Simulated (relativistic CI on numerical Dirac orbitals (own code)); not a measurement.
## Forbidden lines of Mc⁹⁰⁺

Method of calculation: Dirac-Coulomb-Breit CI, KLI orbitals optimised for each configuration, model QED (radiative potential, 1s self-energy scaled to tabulated hydrogen-like ionisation energies up to Z = 110 and extrapolated), unscaled Slater integrals (own radial code, finite nucleus).

Configurations in the expansion (outside the closed core [Ne]): 3s²3p⁶3d⁷, 3s²3p⁵3d⁸, 3s²3p⁴3d⁹, 3s3p⁶3d⁸, 3p⁶3d⁹, 3s²3p⁶3d⁶4s, 3s3p⁵3d⁹, 3s²3p⁶3d⁶4p, 3s²3p⁶3d⁶4d, 3s²3p⁴3d⁸4s, 3s²3p⁵3d⁷4s, 3s²3p⁶3d⁶4f, 3s²3p⁶3d⁵4s², 3s²3p⁴3d⁸4p, 3s²3p⁵3d⁷4p, 3s²3p⁶3d⁶5s. Levels of other configurations are missing.

| λ vac (nm) | Lower | Upper | Type | A (s⁻¹) | E lower (Ry) | E upper (Ry) |
| --- | --- | --- | --- | --- | --- | --- |
| 0.25395 | 3s²3p⁶3d⁷ ⁴F9/2 [1] | 3s²3p⁶3d⁶4s ⁶D9/2 [75] | E2 | 5.80e+10 | 0.000 | 358.839 |
| 0.25609 | 3s²3p⁶3d⁷ ²D5/2 [3] | 3s²3p⁶3d⁶4s ⁶D9/2 [75] | E2 | 1.08e+10 | 2.999 | 358.839 |
| 0.28443 | 3s²3p⁶3d⁷ ⁴F9/2 [1] | 3s²3p⁶3d⁶4s ⁴P5/2 [62] | E2 | 1.39e+11 | 0.000 | 320.382 |
| 0.28445 | 3s²3p⁶3d⁷ ²D5/2 [3] | 3s²3p⁶3d⁶4s ⁴P1/2 [64] | E2 | 2.63e+11 | 2.999 | 323.357 |
| 0.28520 | 3s²3p⁶3d⁷ ⁴F9/2 [1] | 3s²3p⁶3d⁶4s ²F7/2 [61] | E2 | 2.08e+11 | 0.000 | 319.516 |
| 0.28565 | 3s²3p⁶3d⁷ ⁴F9/2 [1] | 3s²3p⁶3d⁶4s ⁴F9/2 [60] | E2 | 1.36e+11 | 0.000 | 319.018 |
| 0.28585 | 3s²3p⁶3d⁷ ⁴F7/2 [4] | 3s²3p⁶3d⁶4s ⁶D7/2 [76] | E2 | 1.58e+10 | 40.130 | 358.921 |
| 0.28586 | 3s²3p⁶3d⁷ ²P3/2 [2] | 3s²3p⁶3d⁶4s ²D3/2 [63] | E2 | 2.31e+11 | 1.886 | 320.665 |
| 0.28592 | 3s²3p⁶3d⁷ ⁴F7/2 [4] | 3s²3p⁶3d⁶4s ⁶D9/2 [75] | E2 | 3.16e+10 | 40.130 | 358.839 |
| 0.28612 | 3s²3p⁶3d⁷ ²P3/2 [2] | 3s²3p⁶3d⁶4s ⁴P5/2 [62] | E2 | 2.82e+10 | 1.886 | 320.382 |
| 0.28637 | 3s²3p⁶3d⁷ ⁴F9/2 [5] | 3s²3p⁶3d⁶4s ⁶D7/2 [76] | E2 | 1.63e+10 | 40.710 | 358.921 |
| 0.28645 | 3s²3p⁶3d⁷ ⁴F9/2 [5] | 3s²3p⁶3d⁶4s ⁶D9/2 [75] | E2 | 3.33e+10 | 40.710 | 358.839 |
| 0.28686 | 3s²3p⁶3d⁷ ²D5/2 [3] | 3s²3p⁶3d⁶4s ²D3/2 [63] | E2 | 1.01e+11 | 2.999 | 320.665 |
| 0.28690 | 3s²3p⁶3d⁷ ²P3/2 [2] | 3s²3p⁶3d⁶4s ²F7/2 [61] | E2 | 5.40e+10 | 1.886 | 319.516 |
| 0.28712 | 3s²3p⁶3d⁷ ²D5/2 [3] | 3s²3p⁶3d⁶4s ⁴P5/2 [62] | E2 | 3.38e+10 | 2.999 | 320.382 |
| 0.28743 | 3s²3p⁶3d⁷ ⁴P5/2 [8] | 3s²3p⁶3d⁶4s ⁶D7/2 [76] | E2 | 4.42e+10 | 41.883 | 358.921 |
| 0.28751 | 3s²3p⁶3d⁷ ⁴P5/2 [8] | 3s²3p⁶3d⁶4s ⁶D9/2 [75] | E2 | 6.72e+09 | 41.883 | 358.839 |
| 0.28791 | 3s²3p⁶3d⁷ ²D5/2 [3] | 3s²3p⁶3d⁶4s ²F7/2 [61] | E2 | 1.20e+11 | 2.999 | 319.516 |
| 0.28836 | 3s²3p⁶3d⁷ ²D5/2 [3] | 3s²3p⁶3d⁶4s ⁴F9/2 [60] | E2 | 1.19e+10 | 2.999 | 319.018 |
| 2.1776 | 3s²3p⁶3d⁷ ⁴F5/2 [13] | 3s²3p⁶3d⁷ ²D3/2 [28] | M1 | 2.65e+09 | 81.073 | 122.920 |
| 2.1923 | 3s²3p⁶3d⁷ ⁴F9/2 [5] | 3s²3p⁶3d⁷ ²G7/2 [16] | M1 | 7.17e+08 | 40.710 | 82.277 |
| 2.2113 | 3s²3p⁶3d⁷ ⁴F9/2 [5] | 3s²3p⁶3d⁷ ²H9/2 [15] | M1 | 1.01e+09 | 40.710 | 81.920 |
| 2.2257 | 3s²3p⁶3d⁷ ⁴F7/2 [4] | 3s²3p⁶3d⁷ ⁴F5/2 [13] | M1 | 2.82e+09 | 40.130 | 81.073 |
| 2.2384 | 3s²3p⁶3d⁷ ⁴F9/2 [1] | 3s²3p⁶3d⁷ ⁴F9/2 [5] | M1 | 1.09e+09 | 0.000 | 40.710 |
| 2.2631 | 3s²3p⁶3d⁷ ²H11/2 [7] | 3s²3p⁶3d⁷ ²H9/2 [15] | M1 | 6.61e+08 | 41.653 | 81.920 |
| 2.2678 | 3s²3p⁶3d⁷ ⁴P3/2 [6] | 3s²3p⁶3d⁷ ⁴P3/2 [14] | M1 | 1.54e+09 | 41.580 | 81.762 |
| 2.2708 | 3s²3p⁶3d⁷ ⁴F9/2 [1] | 3s²3p⁶3d⁷ ⁴F7/2 [4] | M1 | 1.88e+09 | 0.000 | 40.130 |
| 2.2783 | 3s²3p⁶3d⁷ ²P3/2 [2] | 3s²3p⁶3d⁷ ⁴P5/2 [8] | M1 | 5.89e+08 | 1.886 | 41.883 |
| 2.2958 | 3s²3p⁶3d⁷ ²P3/2 [2] | 3s²3p⁶3d⁷ ⁴P3/2 [6] | M1 | 9.18e+08 | 1.886 | 41.580 |
| 2.3620 | 3s²3p⁶3d⁷ ²D5/2 [3] | 3s²3p⁶3d⁷ ⁴P3/2 [6] | M1 | 1.11e+09 | 2.999 | 41.580 |

Terms are leading LS components. Brackets give the number of a level in order of energy, since labels repeat. The list gives strong lines, with weight on those to low levels, among the lowest 200 of 2739 levels, so that lines to higher ones, which can be the strongest, are missing. Levels whose partners in the same complex of configurations lie outside the list can be far off, and so can their lines. Rates are taken at the computed energies, electric ones in the length gauge.

At this charge energies of transitions that change n are usually good to better than 1 %, and those within a shell (Δn = 0) to a few per cent.

LS names give the leading component of a level, which can be under half, so a name can repeat, a term be missing and a line seem to break the LS rules.

Time and hardware: the run behind this took 1.8 s of wall time on one thread (processor not recorded).
